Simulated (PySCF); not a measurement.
**Ionisation energy of Es⁹⁴⁺ by level of theory**

Es⁹⁴⁺ [He] 2s2 2p1 [2p1/2^1, M_J = 1/2] → Es⁹⁵⁺ [He] 2s2, as a difference of total energies. All numbers are calculated (PySCF 2.14, the two-component X2C-1e Hamiltonian, in an even-tempered Gaussian basis (16 s from 100 bohr⁻², ratio 2.4; 14 p from 130 bohr⁻², ratio 2.4; 5 d from 420 bohr⁻², ratio 2.6; 4 f from 630 bohr⁻², ratio 2.6)). Correlated levels: nothing frozen; the 26 highest virtual spinors dropped. "Screened" scales the spin-orbit matrix elements by Boettger's factors to mimic the two-electron term; Breit and QED terms are absent.

| method | ionisation energy (eV) |
| --- | --- |
| GHF (spin-free) | 33682.8 |
| GMP2 (spin-free) | 33683.2 |
| GHF (screened spin-orbit) | 38152.5 |
| GMP2 (screened spin-orbit) | 38149.3 |

Q: How much does correlation contribute at GMP2 (screened spin-orbit)?

A: 38149.3 − (38152.5) = -3.2 eV, measured against GHF (screened spin-orbit).

For this ion Breit and QED terms and the two-electron picture change, all absent here, outweigh the correlation shift from GHF to GMP2.

The spin-free rows lack the spin-orbit shift.

For comparison: 38100 ± 400 eV (theoretical estimate listed by NIST; NIST Atomic Spectra Database, ionization energies).
